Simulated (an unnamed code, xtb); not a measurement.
One start, two levels: [disilylmethane]+ (intended: bonds 2 C–H, 2 C–Si, 6 H–Si), flat 2D drawing taken as the geometry.

```xyz
11

Si    -0.1000     1.3980    -1.2834
C      0.0003    -0.0003     0.0001
Si     0.1006    -1.3986     1.2836
H     -0.1775     2.4776    -2.2743
H      1.2906     1.1457    -1.6669
H     -1.4906     1.6503    -0.8998
H     -1.0351     0.1876     0.2857
H      1.0357    -0.1881    -0.2855
H      0.1779    -2.4758     2.2724
H      1.4912    -1.6509     0.9001
H     -1.2929    -1.1457     1.6680
```
Charge +1, spin multiplicity 2.

With GFN2-xTB as run in xtb the first stationary point (minimum) lies 396.4 kJ/mol below the start; the intended bonds are there; point group C2v.

What does PBE0/def2-TZVP, unrestricted in the unnamed code give from the same start?

A different structure: the first stationary point (no bound minimum reached, the pieces drift apart) lies 518.1 kJ/mol below the start; it ends as separated CH5Si + H3Si (closest contact H8···H10 15.0 Å, total charge +1); point group C1.
Distances (Å): Si1–C2 1.857, Si1–H4 1.493, Si1–H5 1.481, Si1–H6 1.481, C2–H7 1.087, C2–H8 1.087, Si3–H9 1.470, Si3–H10 1.470, Si3–H11 1.470; angles (°): C2–Si1–H4 105.4, C2–Si1–H5 109.3, C2–Si1–H6 109.4, H4–Si1–H5 109.8, H4–Si1–H6 109.9, H5–Si1–H6 112.6, Si1–C2–H7 122.8, Si1–C2–H8 122.8, H7–C2–H8 114.4, H9–Si3–H10 120.1, H9–Si3–H11 120.1, H10–Si3–H11 119.9; closest contact between the pieces: H8···H10 15.03. The run left the plane of its flat start without a push: numerical noise or an electronic solution of lower symmetry broke it.
GFN2-xTB: This xTB method has no spin polarisation; the multiplicity only sets the occupations.
PBE0: Another start of this set ends 160.2 kJ/mol lower at this level (the intended structure, bonds 2 C–H, 2 C–Si, 6 H–Si; C2).
PBE0: <S²> = 0.76.
PBE0: Which piece holds the charge and spin is not read from the run. This functional tends to spread both over far-apart pieces of a radical cation (delocalisation error), which can put such an end too low in energy.
PBE0: Distances between the pieces and their soft modes are only loosely converged. Bonds are judged by distance (1.2 times the sum of covalent radii, 1.32 for bridging hydrogen, 1.5 where pieces are held stiffly; atoms across a flat four-ring of two O, N, S or halogen bridges, and doubly bridged s-block atoms, are not joined).
